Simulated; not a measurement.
Reactions of C$_{3}$H$_{8}$OSi (`C=COC[SiH3]`).

Calculated with an electronic-structure code (gas phase, PBE0-D4/def2-TZVP geometries, no zero-point term in ΔE). CBS: MP2 limit from def2 TZ/QZ plus the TZ coupled-cluster correction, frozen cores. This one scheme is used for every species. Functionals use def2-TZVPP. Open shells (•) are unrestricted, without spin–orbit coupling. Elements past krypton have def2 core potentials. For In outer-core shells are correlated without core-valence functions, which leaves a few kJ/mol of doubt a bond. One conformer a species, not always the lowest.

| reaction | ωB97X-V (kcal/mol) | PBE0-D4 (kcal/mol) | ωB97M-V (kcal/mol) | CCSD(T)/CBS(def2) (kcal/mol) |
| --- | --- | --- | --- | --- |
| `C=COC[SiH3]` + `O[SiH](S)Cl` → `[SiH3]O[SiH](S)Cl` + `C=COC` | -28.3 | -26.7 | -28.1 | -28.7 |
| `C=COC[SiH3]` + `CBN(C)C` → `CBN(C)[SiH3]` + `C=COCC` | -20.5 | -19.9 | -20.9 | -21.4 |
| `C=COC[SiH3]` → `C[SiH2]CC=O` | -32.4 | -32.2 | -32.4 | -31.8 |
| `C=COC[SiH3]` → `OC1([SiH3])CC1` | -3.4 | -4.0 | -2.1 | -1.4 |
| `C=COC[SiH3]` + `C=C` → `C=CCOC=C` + SiH₄ | 1.0 | 1.0 | 1.5 | 1.4 |
| `C=COC[SiH3]` → `[CH2]OC=C`• + `[SiH3]`• | 85.0 | 80.5 | 85.4 | 85.5 |
| `C=COC[SiH3]` → `CC1(O)C[SiH2]1` | 0.2 | -2.4 | 0.1 | 0.1 |
| `C=COC[SiH3]` → `C=C([SiH3])OC` | -2.4 | -2.5 | -2.3 | -2.7 |
| `C=COC[SiH3]` + `[NH2][InH][OH]` → `[OH][InH][NH][SiH3]` + `C=COC` | -18.1 | -17.4 | -18.1 | -18.9 |
| `C=COC[SiH3]` + H₂ → `C=COC` + SiH₄ | -9.8 | -9.5 | -9.2 | -9.0 |

Largest T1 diagnostic: 0.018, for `[CH2]OC=C`•.

Wall times of runs on species here (2 to 15 atoms): PBE0-D4/def2-TZVPP single point (19 runs), 0.05 to 5.5 s each on 2 to 4 threads; PBE0-D4/def2-TZVP vibrational analysis (16 runs), 0.15 s to 3.5 min each on 2 to 4 threads, plus one NVIDIA H100 GPU for one of the runs. They ran on various AMD EPYC, Arm Neoverse and Intel Xeon processors (where recorded). Some hosts and some GPUs were shared, so the times are rough. The program was a development build.
